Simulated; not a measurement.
Born–Oppenheimer molecular dynamics of C2H5NOSi (10 atoms, charge 0, multiplicity 1). It starts from a relaxed structure.

Method: UKS B3LYP-D4/STO-3G.

* ensemble: NVT, Nosé–Hoover chain
* time step: 0.25 fs
* steps asked: 223
* set temperature: 2000 K
* thermostat: time constant 1 fs, chain length 1
* seed: 336720

Frames 0.5 fs apart, positions in Å, forces in eV/Å.

Velocities at 30.0 fs (Å/ps):

```
N 2.95 7.89 -0.40
C 25.16 -1.57 9.14
C -3.46 -17.35 -12.66
O -19.41 6.56 1.88
Si -1.56 0.14 0.02
H 57.62 -16.80 -32.84
H 38.25 30.40 -29.91
H 30.53 -41.79 24.29
H -65.11 -11.05 69.57
H -9.34 46.93 -14.06
```

```xyz
10
Properties=species:S:1:pos:R:3:forces:R:3 time_fs=30.0 energy_less_start_eV=2.460 T=2269
N -2.180 -0.292 -0.175 0.66 0.39 -1.06
C -0.901 -0.255 0.059 2.98 -0.66 -1.12
C 0.064 0.803 0.746 3.58 -0.91 -2.51
O 1.439 0.554 -0.004 -1.20 2.31 1.39
Si 1.210 -0.951 -0.670 -4.97 -0.88 -0.29
H -2.550 0.725 -0.106 -0.34 -0.31 0.92
H 0.302 0.410 1.701 -0.14 -0.88 2.41
H 0.083 1.881 0.881 -1.25 1.23 -0.40
H 1.723 -2.169 -0.140 0.50 -0.46 0.65
H 1.412 -1.020 -2.108 0.19 0.18 0.00
10
Properties=species:S:1:pos:R:3:forces:R:3 time_fs=30.5 energy_less_start_eV=2.510 T=2226
N -2.178 -0.288 -0.176 1.67 -0.44 -1.04
C -0.888 -0.256 0.063 2.03 -0.92 -1.40
C 0.063 0.795 0.739 3.67 -0.69 -2.43
O 1.429 0.558 -0.003 -0.89 2.17 1.10
Si 1.209 -0.951 -0.670 -4.96 -0.87 -0.18
H -2.522 0.716 -0.121 -0.69 0.55 1.03
H 0.321 0.424 1.689 -0.14 -1.21 2.81
H 0.097 1.861 0.892 -1.40 1.66 -0.50
H 1.691 -2.175 -0.104 0.47 -0.29 0.45
H 1.407 -0.996 -2.115 0.22 0.05 0.16
10
Properties=species:S:1:pos:R:3:forces:R:3 time_fs=31.0 energy_less_start_eV=2.579 T=2051
N -2.176 -0.284 -0.176 2.59 -1.28 -1.00
C -0.875 -0.257 0.067 1.12 -1.18 -1.69
C 0.062 0.786 0.732 3.81 -0.42 -1.98
O 1.420 0.562 -0.002 -0.55 2.01 0.79
Si 1.208 -0.951 -0.670 -4.91 -0.91 -0.04
H -2.495 0.709 -0.134 -0.99 1.41 1.11
H 0.339 0.435 1.684 -0.22 -1.39 2.87
H 0.107 1.846 0.903 -1.52 1.91 -0.59
H 1.660 -2.182 -0.068 0.43 -0.08 0.22
H 1.403 -0.973 -2.121 0.25 -0.07 0.31
10
Properties=species:S:1:pos:R:3:forces:R:3 time_fs=31.5 energy_less_start_eV=2.642 T=1865
N -2.174 -0.280 -0.177 3.34 -1.97 -0.95
C -0.862 -0.258 0.071 0.28 -1.44 -1.97
C 0.063 0.777 0.725 4.01 -0.08 -1.17
O 1.410 0.566 0.000 -0.21 1.85 0.47
Si 1.206 -0.952 -0.671 -4.85 -0.96 0.13
H -2.472 0.706 -0.144 -1.21 2.10 1.17
H 0.357 0.442 1.686 -0.39 -1.41 2.59
H 0.113 1.836 0.911 -1.63 1.94 -0.70
H 1.632 -2.188 -0.032 0.40 0.15 -0.01
H 1.400 -0.950 -2.127 0.27 -0.18 0.45
10
Properties=species:S:1:pos:R:3:forces:R:3 time_fs=32.0 energy_less_start_eV=2.687 T=1764
N -2.171 -0.277 -0.178 3.88 -2.37 -0.89
C -0.850 -0.260 0.074 -0.49 -1.67 -2.23
C 0.064 0.769 0.718 4.24 0.35 -0.10
O 1.401 0.570 0.001 0.15 1.68 0.15
Si 1.204 -0.952 -0.671 -4.78 -1.01 0.32
H -2.452 0.707 -0.150 -1.30 2.49 1.20
H 0.373 0.446 1.694 -0.63 -1.32 2.05
H 0.116 1.831 0.918 -1.72 1.77 -0.80
H 1.605 -2.194 0.002 0.37 0.39 -0.25
H 1.398 -0.928 -2.131 0.28 -0.29 0.55
10
Properties=species:S:1:pos:R:3:forces:R:3 time_fs=32.5 energy_less_start_eV=2.713 T=1783
N -2.168 -0.275 -0.179 4.21 -2.41 -0.82
C -0.837 -0.261 0.077 -1.18 -1.89 -2.48
C 0.065 0.760 0.711 4.47 0.87 1.12
O 1.391 0.574 0.002 0.53 1.50 -0.17
Si 1.201 -0.952 -0.670 -4.71 -1.05 0.52
H -2.435 0.714 -0.154 -1.26 2.50 1.22
H 0.387 0.447 1.706 -0.90 -1.16 1.37
H 0.114 1.829 0.923 -1.78 1.43 -0.91
H 1.579 -2.200 0.036 0.35 0.60 -0.48
H 1.396 -0.907 -2.134 0.29 -0.39 0.63
10
Properties=species:S:1:pos:R:3:forces:R:3 time_fs=33.0 energy_less_start_eV=2.728 T=1909
N -2.164 -0.272 -0.180 4.36 -2.09 -0.76
C -0.824 -0.264 0.079 -1.82 -2.09 -2.72
C 0.068 0.752 0.704 4.63 1.48 2.39
O 1.382 0.579 0.004 0.93 1.32 -0.50
Si 1.198 -0.952 -0.670 -4.64 -1.06 0.74
H -2.421 0.728 -0.155 -1.11 2.12 1.23
H 0.400 0.445 1.722 -1.18 -0.96 0.65
H 0.108 1.831 0.926 -1.82 0.96 -1.01
H 1.553 -2.203 0.070 0.35 0.80 -0.70
H 1.395 -0.887 -2.136 0.30 -0.49 0.69
10
Properties=species:S:1:pos:R:3:forces:R:3 time_fs=33.5 energy_less_start_eV=2.748 T=2086
N -2.159 -0.270 -0.181 4.38 -1.47 -0.69
C -0.811 -0.266 0.081 -2.40 -2.27 -2.95
C 0.072 0.744 0.697 4.67 2.14 3.62
O 1.372 0.584 0.005 1.37 1.13 -0.85
Si 1.195 -0.953 -0.670 -4.57 -1.04 0.98
H -2.409 0.747 -0.153 -0.88 1.43 1.21
H 0.410 0.441 1.741 -1.42 -0.75 -0.04
H 0.097 1.836 0.926 -1.81 0.43 -1.09
H 1.527 -2.205 0.104 0.36 0.96 -0.90
H 1.394 -0.867 -2.136 0.30 -0.58 0.71
10
Properties=species:S:1:pos:R:3:forces:R:3 time_fs=34.0 energy_less_start_eV=2.785 T=2218
N -2.152 -0.268 -0.182 4.31 -0.69 -0.62
C -0.798 -0.270 0.082 -2.92 -2.42 -3.16
C 0.077 0.735 0.690 4.54 2.81 4.75
O 1.362 0.589 0.006 1.85 0.93 -1.20
Si 1.190 -0.954 -0.670 -4.50 -0.98 1.22
H -2.399 0.771 -0.148 -0.62 0.57 1.19
H 0.417 0.434 1.760 -1.60 -0.54 -0.64
H 0.081 1.842 0.924 -1.75 -0.11 -1.15
H 1.500 -2.205 0.137 0.39 1.09 -1.09
H 1.395 -0.847 -2.134 0.31 -0.66 0.71
10
Properties=species:S:1:pos:R:3:forces:R:3 time_fs=34.5 energy_less_start_eV=2.839 T=2224
N -2.145 -0.266 -0.184 4.20 0.10 -0.55
C -0.786 -0.274 0.083 -3.38 -2.54 -3.34
C 0.083 0.727 0.684 4.22 3.42 5.71
O 1.352 0.595 0.007 2.37 0.73 -1.55
Si 1.186 -0.954 -0.670 -4.43 -0.89 1.45
H -2.389 0.796 -0.140 -0.36 -0.31 1.14
H 0.421 0.426 1.779 -1.71 -0.35 -1.11
H 0.060 1.848 0.919 -1.65 -0.60 -1.18
H 1.474 -2.203 0.168 0.43 1.18 -1.25
H 1.396 -0.828 -2.131 0.31 -0.74 0.69
10
Properties=species:S:1:pos:R:3:forces:R:3 time_fs=35.0 energy_less_start_eV=2.897 T=2109
N -2.138 -0.265 -0.186 4.08 0.78 -0.47
C -0.774 -0.278 0.083 -3.74 -2.61 -3.49
C 0.090 0.720 0.679 3.71 3.92 6.47
O 1.342 0.601 0.008 2.91 0.54 -1.90
Si 1.181 -0.955 -0.669 -4.37 -0.77 1.66
H -2.381 0.821 -0.129 -0.15 -1.08 1.08
H 0.421 0.418 1.794 -1.74 -0.19 -1.45
H 0.036 1.852 0.911 -1.50 -1.02 -1.17
H 1.449 -2.197 0.196 0.48 1.22 -1.38
H 1.397 -0.811 -2.125 0.32 -0.81 0.63
10
Properties=species:S:1:pos:R:3:forces:R:3 time_fs=35.5 energy_less_start_eV=2.937 T=1960
N -2.129 -0.263 -0.187 3.97 1.31 -0.39
C -0.763 -0.283 0.082 -4.01 -2.61 -3.59
C 0.097 0.713 0.676 3.03 4.28 7.03
O 1.333 0.607 0.009 3.46 0.36 -2.23
Si 1.175 -0.956 -0.669 -4.32 -0.61 1.86
H -2.373 0.843 -0.116 0.03 -1.69 1.01
H 0.416 0.408 1.806 -1.71 -0.05 -1.66
H 0.009 1.854 0.900 -1.32 -1.33 -1.12
H 1.425 -2.188 0.221 0.55 1.22 -1.46
H 1.400 -0.796 -2.119 0.32 -0.87 0.55
```

Of the whole run (56 fs, mean temperature of the second half 1992 K): The conserved energy stayed within 0.3 meV per atom of its start (net change 0.3 meV per atom), so the integration is sound. A run of 0.056 ps of so small a system gives no equilibrium averages. Limits of this set-up: minimal basis.

The run took 9.4 min on 1 thread of Arm Neoverse V2 (shared host), peak memory 0.13 GiB.
